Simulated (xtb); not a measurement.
C₂H₁₀BN, charge -1, doublet, at the geometry of the source list (a state made from the parent by changing its charge; the spin is typed, not shown lowest); GFN2-xTB with ALPB(acetone) in xtb 6.7.1.

The xtb input:
```
$ xtb mol.xyz --gfn 2 --chrg -1 --uhf 1 --alpb acetone --json

# file mol.xyz
14

B      1.25460000     0.28220000     0.81690000
H      1.84900000    -0.72330000     1.06550000
H      1.76290000     0.91750000    -0.05490000
H      1.03460000     0.93010000     1.79660000
C     -0.10710000    -1.14110000    -0.83750000
N     -0.21740000    -0.18940000     0.25800000
C     -1.03850000     0.95350000    -0.11320000
H     -1.08970000    -1.47870000    -1.18160000
H      0.41760000    -0.66330000    -1.66360000
H      0.47850000    -1.99910000    -0.51580000
H     -0.63880000    -0.65320000     1.05850000
H     -2.04080000     0.64840000    -0.42920000
H     -0.55050000     1.48220000    -0.93080000
H     -1.11440000     1.63410000     0.73130000
```

**Question.** Predict the main parts of the log of this xtb run.

**Answer.** 
```
   ID    Z sym.   atoms
    1    5 B      1
    2    1 H      2-4, 8-14
    3    6 C      5, 7
    4    7 N      6

           -------------------------------------------------
          |                Calculation Setup                |
           -------------------------------------------------

           -------------------------------------------------
          |                 G F N 2 - x T B                 |
           -------------------------------------------------

      * Solvation model:               ALPB
        Solvent                        acetone
        Parameter file                 internal GFN2-xTB/ALPB
        Dielectric constant                2.0700E+01
        Reference state                gsolv [1 M gas/solution]
        Free energy shift                  5.9241E-03 Eh       3.7175E+00 kcal/mol
        Temperature                        2.9815E+02 K
        Density                            7.9000E-01 kg/L
        Solvent mass                       5.8080E+01 g/mol
        Interaction kernel             P16
        Born radius scaling (c1)           1.8274E+00
        Born radii integrator          GBOBC
        Born offset                        0.0000E+00 a0       0.0000E+00 AA
        H-bond correction              true
        Ion screening                  false
        Surface tension                    1.0000E-05 Eh       1.5569E+01 dyn/cm
        Grid points                               230 per atom

          ...................................................
          :                      SETUP                      :
          :.................................................:
          :  # basis functions                  26          :
          :  # atomic orbitals                  26          :
          :  # shells                           18          :
          :  # electrons                        27          :
          :  max. iterations                   250          :
          :  Hamiltonian                  GFN2-xTB          :
          :  restarted?                      false          :
          :  GBSA solvation                   true          :
          :  PC potential                    false          :
          :  electronic temp.          300.0000000     K    :
          :  accuracy                    1.0000000          :
          :  -> integral cutoff          0.2500000E+02      :
          :  -> integral neglect         0.1000000E-07      :
[...]
         :: total energy             -13.522060206631 Eh    ::
[...]
    13   1 H        0.925    -0.001     3.077     2.743
    14   1 H        0.925    -0.002     3.094     2.751

 Mol. C6AA /au·bohr⁶  :       2174.164170
 Mol. C8AA /au·bohr⁸  :      39145.292175
 Mol. α(0) /au        :         71.711233

Wiberg/Mayer (AO) data.
largest (>0.10) Wiberg bond orders for each atom

 ---------------------------------------------------------------------------
     #   Z sym  total        # sym  WBO       # sym  WBO       # sym  WBO
 ---------------------------------------------------------------------------
     1   5 B    3.516 --     3 H    0.882     2 H    0.878     4 H    0.876
                             6 N    0.670
     2   1 H    0.890 --     1 B    0.878
     3   1 H    0.895 --     1 B    0.882
     4   1 H    0.889 --     1 B    0.876
     5   6 C    3.975 --    10 H    0.987     9 H    0.983     8 H    0.983
                             6 N    0.859
     6   7 N    3.291 --    11 H    0.881     7 C    0.860     5 C    0.859
                             1 B    0.670
     7   6 C    3.975 --    14 H    0.987    12 H    0.983    13 H    0.983
                             6 N    0.860
     8   1 H    1.000 --     5 C    0.983
     9   1 H    1.000 --     5 C    0.983
    10   1 H    1.000 --     5 C    0.987
    11   1 H    0.991 --     6 N    0.881
    12   1 H    1.000 --     7 C    0.983
    13   1 H    1.000 --     7 C    0.983
    14   1 H    1.000 --     7 C    0.987
 ---------------------------------------------------------------------------

Topologies differ in total number of bonds
Writing topology from bond orders to xtbtopo.mol

molecular dipole:
                 x           y           z       tot (Debye)
 q only:       -2.095      -0.524      -1.217
   full:       -2.265      -0.592      -1.233       6.726
molecular quadrupole (traceless):
                xx          xy          yy          xz          yz          zz
 q only:       -4.048      -1.352       3.205      -5.587      -1.721       0.844
  q+dip:       -4.529      -0.976       3.206      -6.701      -2.538       1.323
   full:       -4.362      -1.159       3.273      -6.308      -2.182       1.089

           -------------------------------------------------
          | TOTAL ENERGY              -13.522060206631 Eh   |
          | GRADIENT NORM               0.302098496684 Eh/α |
          | HOMO-LUMO GAP               2.012983797607 eV   |
           -------------------------------------------------

normal termination of xtb
```
